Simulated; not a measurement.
Reactions of C$_{5}$H$_{12}$OSn, SMILES `C=C[CH2][SnH]([CH3])[O]C`.

Calculated with an electronic-structure code (gas phase, PBE0-D4/def2-TZVP geometries, no zero-point term in ΔE). CCSD(T)/CBS is the MP2 limit (def2-TZVPP, def2-QZVPP) plus CCSD(T) − MP2 in def2-TZVPP, frozen cores. This one scheme is used for every species, atoms too. No spin–orbit coupling; open shells (•) take unrestricted orbitals. Spin–orbit coupling would lower the free atoms: a little for C, O; strongly for Sn. Elements past krypton have def2 core potentials. Bonds to Se, Sn are less sure, by a few kJ/mol each and by 10 to 20 or more in all where they break to atoms, as the def2 sets lack core-valence functions. Scalar relativity is left out up to krypton. Each species was taken in one conformer, which may not be the lowest.

```tsv
reaction	MP2/CBS(def2) (kJ/mol)	HF/CBS(def2) (kJ/mol)	CCSD(T)/CBS(def2) (kJ/mol)
`C=C[CH2][SnH]([CH3])[O]C` + H₂O → `C[O][SnH]([CH3])[OH]` + propene	-32	-67	-37
`C=C[CH2][SnH]([CH3])[O]C` + H₂Se → `C[O][SnH]([CH3])[SeH]` + propene	-105	-121	-103
`C=C[CH2][SnH]([CH3])[O]C` + `OCC(F)(F)F` → `C[O][SnH]([CH3])[O]CC(F)(F)F` + propene	-49	-67	-53
`C=C[CH2][SnH]([CH3])[O]C` + H₂S → `C[O][SnH]([CH3])[SH]` + propene	-83	-102	-83
`C=C[CH2][SnH]([CH3])[O]C` → 5 C• + 12 H• + O• + Sn•	7242	5263	7175
`C=C[CH2][SnH]([CH3])[O]C` + NH₃ → `C[O][SnH]([CH3])[NH2]` + propene	-8	-35	-12
`C=C[CH2][SnH]([CH3])[O]C` → `C[O][Sn][CH3]` + propene	12	-21	10
```

Largest T1 diagnostic: 0.017, for `C[O][Sn][CH3]`.

Wall times of runs on species here (3 to 19 atoms): PBE0-D4/def2-TZVPP single point (13 runs), 0.2 to 47 s each on 2 to 6 threads, plus one NVIDIA H100 GPU for 6 of the runs; PBE0-D4/def2-TZVP relaxation (13 runs), 0.6 s to 2.2 min each on 2 to 6 threads, plus one NVIDIA H100 GPU for 7 of the runs. They ran on AMD EPYC 7R13 or AMD EPYC 9R45 (where recorded). Some hosts and some GPUs were shared, and the program was a development build.
